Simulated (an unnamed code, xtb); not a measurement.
Species: CaO2, net charge 0, singlet state. SMILES: [O]1[O][Ca]1

Atoms: Ca1, O2, O3. Bonds: Ca1-O2, Ca1-O3, O2-O3.

Optimised bond lengths (Å) and angles (degrees) at several levels: GFN2-xTB with xtb; HF/def2-TZVP with the unnamed code; SVWN5/def2-TZVP with the unnamed code; PBE/def2-TZVP with the unnamed code; r2SCAN/def2-TZVP with the unnamed code; B3LYP-D3(BJ)/def2-TZVP with the unnamed code; wB97X-V/def2-TZVP with the unnamed code.

| coordinate | GFN2-xTB | HF/def2-TZVP | SVWN5/def2-TZVP | PBE/def2-TZVP | r2SCAN/def2-TZVP | B3LYP-D3(BJ)/def2-TZVP | wB97X-V/def2-TZVP |
|---|---|---|---|---|---|---|---|
| Ca1-O2 | 1.948 | 1.982 | … | 1.983 | 1.975 | 1.981 | 1.972 |
| O2-O3 | 1.379 | 1.471 | … | 1.519 | 1.512 | 1.518 | 1.492 |
| O2-Ca1-O3 | 41.5 | 43.6 | … | 45.0 | 45.0 | 45.0 | 44.5 |
| Ca1-O2-O3 | 69.3 | 68.2 | … | 67.5 | 67.5 | 67.5 | 67.8 |

Task: Some entries are withheld; supply them.

Result: 
- Ca1-O2, SVWN5/def2-TZVP: 1.954
- O2-O3, SVWN5/def2-TZVP: 1.475
- O2-Ca1-O3, SVWN5/def2-TZVP: 44.3
- Ca1-O2-O3, SVWN5/def2-TZVP: 67.8
